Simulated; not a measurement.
`[F][AlH][S][SiH3]` + `CC1[SiH2]S1` → `[SiH3]C1[SiH2]S1` + `C[S][AlH][F]`  (redistribution)

Program: an electronic-structure code. Geometries: PBE0-D4/def2-TZVP. ΔE: electronic, gas phase. CBS: MP2 limit from def2 TZ/QZ plus the TZ coupled-cluster correction, frozen cores. This one scheme is used for every species. DFT in def2-TZVPP. Each species was taken in one conformer, which may not be the lowest.

```
             level  ΔE (kcal/mol)  difference from CCSD(T)/CBS
         revPBE-D4           17.2                         -0.5
           BLYP-D4           16.4                         -1.3
           PBE0-D4           18.2                          0.5
        r2SCAN0-D4           18.6                          0.9
           r2SCANh           18.5                          0.8
         CAM-B3LYP           17.6                         -0.1
           LC-ωPBE           18.1                          0.4
SCS-MP2/def2-TZVPP           17.7                          0.0
   CCSD/def2-TZVPP           17.8                          0.1
    CCSD/CBS(def2)           17.8                          0.1
       CCSD(T)/CBS           17.7                            0
```

Largest T1 diagnostic among the species: 0.013.

From BLYP to BHLYP (50 % exact exchange), in def2-TZVPP and without D4, ΔE moves by +1.3 kcal/mol. Leaving LDA and LC-ωPBE aside and taking each functional with its dispersion term where it has one, the values spread over 2.2 kcal/mol, from BLYP-D4 to r2SCAN0-D4.

CCSD(T)/CBS has its own doubt, a few kJ/mol and more with outer-core shells, so smaller differences from it don't rank the levels.

Wall times of runs on species here (8 to 10 atoms): BLYP-D4/def2-TZVPP single point (4 runs), 1.7 to 3.8 s each; LC-wPBE/def2-TZVPP single point (4 runs), 2.2 to 4.9 s each; r2SCAN0-D4/def2-TZVPP single point (4 runs), 4 to 10 s each; PBE0-D4/def2-TZVP vibrational analysis (4 runs), 76 s to 3.8 min each. They ran on 2 threads of Arm Neoverse V1 (where recorded). Some hosts were shared, and the program was a development build.
